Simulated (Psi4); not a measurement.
Intended: fluorine atom (F), doublet, B3LYP/def2-SVP in Psi4 1.11.

Here is a job for Psi4.
```
memory 2 GB

molecule {
0 4
  F     0.00000000    0.00000000    0.00000000
}

set basis def2-svp
set reference uks

energy('b3lyp')
print_variables()
```

The log (banner, timings and long lists left out):

```
   => Loading Basis Set <=

    Name: DEF2-SVP
    Role: ORBITAL
    Keyword: BASIS

         ---------------------------------------------------------
                                   SCF
               by Justin Turney, Rob Parrish, Andy Simmonett
                          and Daniel G. A. Smith
                              UKS Reference
         ---------------------------------------------------------

  ==> Geometry <==

    Molecular point group: d2h
    Geometry (in Angstrom), charge = 0, multiplicity = 4:

       Center              X                  Y                   Z               Mass
    ------------   -----------------  -----------------  -----------------  -----------------
         F            0.000000000000     0.000000000000     0.000000000000    18.998403162730

  Running in d2h symmetry.

  Rotational constants: A = ************  B = ************  C = ************ [cm^-1]
  Rotational constants: A = ************  B = ************  C = ************ [MHz]
  Nuclear repulsion =    0.000000000000000

  Charge       = 0
  Multiplicity = 4
  Electrons    = 9
  Nalpha       = 6
  Nbeta        = 3

  ==> Algorithm <==

  SCF Algorithm Type is DF.
  DIIS enabled.
  MOM disabled.
  Fractional occupation disabled.
  Guess Type is CORE.
  Energy threshold   = 1.00e-06
  Density threshold  = 1.00e-06
  Integral threshold = 1.00e-12

  ==> Primary Basis <==

  Basis Set: DEF2-SVP
    Blend: DEF2-SVP
    Number of shells: 6
    Number of basis functions: 14
    Number of Cartesian functions: 15
    Spherical Harmonics?: true
    Max angular momentum: 2

  ==> DFT Potential <==

   => LibXC <=

    Version 7.1.2
    S. Lehtola, C. Steigemann, M. J. T. Oliveira, and M. A. L. Marques,  SoftwareX 7, 1–5 (2018) (10.1016/j.softx.2017.11.002)

   => Composite Functional: B3LYP <=

    B3LYP Hyb-GGA Exchange-Correlation Functional

    P. J. Stephens, F. J. Devlin, C. F. Chabalowski, and M. J. Frisch,  J. Phys. Chem. 98, 11623 (1994) (10.1021/j100096a001)

    Deriv               =              1
    GGA                 =           TRUE
    Meta                =          FALSE

    Exchange Hybrid     =           TRUE
    MP2 Hybrid          =          FALSE

   => Exchange Functionals <=

    0.0800   Slater exchange
    0.7200         Becke 88

   => Exact (HF) Exchange <=

    0.2000               HF

   => Correlation Functionals <=

    0.1900   Vosko, Wilk & Nusair (VWN5_RPA)
    0.8100   Lee, Yang & Parr

   => LibXC Density Thresholds  <==

[...]
   @S^2 Observed:                3.750868390E+00
   @S   Expected:                1.500000000E+00
   @S   Observed:                1.500000000E+00

    Orbital Energies [Eh]
    ---------------------

    Alpha Occupied:

[...]
    Alpha Virtual:

[...]
    Beta Occupied:

[...]
    Beta Virtual:

[...]
    Final Occupation by Irrep:
             Ag   B1g   B2g   B3g    Au   B1u   B2u   B3u
    DOCC [     2,    0,    0,    0,    0,    0,    1,    0 ]
    SOCC [     1,    0,    0,    0,    0,    1,    0,    1 ]
    NA   [     3,    0,    0,    0,    0,    1,    1,    1 ]
    NB   [     2,    0,    0,    0,    0,    0,    1,    0 ]

  @DF-UKS Final Energy:   -98.37121688946154

   => Energetics <=

    Nuclear Repulsion Energy =              0.0000000000000000
    One-Electron Energy =                -136.8648285575768000
    Two-Electron Energy =                  46.8855865302280606
    DFT Exchange-Correlation Energy =      -8.3919748621127983
    Empirical Dispersion Energy =           0.0000000000000000
    VV10 Nonlocal Energy =                  0.0000000000000000
    Total Energy =                        -98.3712168894615360

  UHF NO Occupations:
  HONO-2 :    3 Ag 1.0000000
  HONO-1 :    1B1u 1.0000000
  HONO-0 :    1B3u 1.0000000
  LUNO+0 :    4 Ag 0.0002571
  LUNO+1 :    2B2u 0.0001772
  LUNO+2 :    5 Ag 0.0000000
  LUNO+3 :    2B3u 0.0000000

Computation Completed

Properties will be evaluated at   0.000000,   0.000000,   0.000000 [a0]

Properties computed using the SCF density matrix

 Multipole Moments:

 ------------------------------------------------------------------------------------
     Multipole            Electronic (a.u.)      Nuclear  (a.u.)        Total (a.u.)
 ------------------------------------------------------------------------------------

 L = 1.  Multiply by 2.5417464519 to convert [e a0] to [Debye]
 Dipole X            :          0.0000000            0.0000000            0.0000000
 Dipole Y            :          0.0000000            0.0000000            0.0000000
 Dipole Z            :          0.0000000            0.0000000            0.0000000
 Magnitude           :                                                    0.0000000

 ------------------------------------------------------------------------------------

  Variable Map:
  ----------------------------------------------------------------------------
[...]
  Array Variable Map:
  ----------------------------------------------------------------------------
[...]
[...]
```

Why isn't this the intended calculation, and what should change?

The multiplicity was typed as 4. The run ends without an error, but with the wrong result: -98.37122 Eh against -99.64048 Eh for the correct input (796.5 kcal/mol). Signs: <S^2> 3.75 in place of 0.75. Mend: 0 2.
```diff
 molecule {
-0 4
+0 2
```
